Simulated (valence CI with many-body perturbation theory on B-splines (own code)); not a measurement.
**Missing levels of Bh94+**

Computed by relativistic CI+MBPT: three valence electrons over a frozen Dirac-Fock core [Ne], radial functions for each j: 11 s, 11 p, 9 d, 7 f, 5 g, 2 h, 1 i, with the one-electron correlation potential Σ1, the two-electron term Σ2, the three-electron term Σ3, Breit, model QED; selected CI, second order for the rest (own B-spline code, finite nucleus).

No measured spectrum was set against this ion. As an estimate, large intervals hold to a few tenths of a per cent, small ones and those within an open d or f shell to about a per cent.

| Level | E (× 10³ cm⁻¹) |
| --- | --- |
| (3s^2 3p1/2) J=1/2 | 0.00 |
| (3s 3p1/2^2) J=1/2 | ? |
| (3s^2 3p3/2) J=3/2 | 18869 |
| (3s 3p1/2 3p3/2) J=3/2 [a] | 20951 |
| (3s 3p1/2 3p3/2) J=5/2 | 21198 |
| (3s 3p1/2 3p3/2) J=3/2 [b] | 21373 |
| (3s 3p1/2 3p3/2) J=1/2 | 21592 |
| (3s^2 3d3/2) J=3/2 | ? |
| (3s 3p1/2 3d3/2) J=3/2 [a] | 23640 |
| (3s 3p1/2 3d3/2) J=5/2 | 23907 |
| (3p1/2^2 3p3/2) J=3/2 | 23947 |
| (3s 3p1/2 3d3/2) J=1/2 | ? |
| (3s 3p1/2 3d3/2) J=3/2 [b] | ? |
| (3s^2 3d5/2) J=5/2 | 25377 |
| (3p1/2^2 3d3/2) J=3/2 | 26665 |
| (3s 3p1/2 3d5/2) J=5/2 [a] | 27507 |
| (3s 3p1/2 3d5/2) J=7/2 | ? |
| (3s 3p1/2 3d5/2) J=5/2 [b] | 27854 |
| (3s 3p1/2 3d5/2) J=3/2 | 27887 |
| (3p1/2^2 3d5/2) J=5/2 | ? |

Levels are named by their leading jj configuration (3d3/2^4 stands for four electrons in 3d with j = 3/2), which in mixed levels can hold well under half, so a name can repeat and another be missing. Letters in brackets count levels of one name in rising energy.

Problem. The levels stand in rising order. What does the calculation give for the missing energies?

Solution. (3s 3p1/2^2) J=1/2 2521.8; (3s^2 3d3/2) J=3/2 22004; (3s 3p1/2 3d3/2) J=1/2 24300; (3s 3p1/2 3d3/2) J=3/2 [b] 24503; (3s 3p1/2 3d5/2) J=7/2 27716; (3p1/2^2 3d5/2) J=5/2 30491.

Cost: the run behind this took 71 s (wall time) on one thread of AMD EPYC 9R45 (Zen 5). The host was shared, so the time is rough.
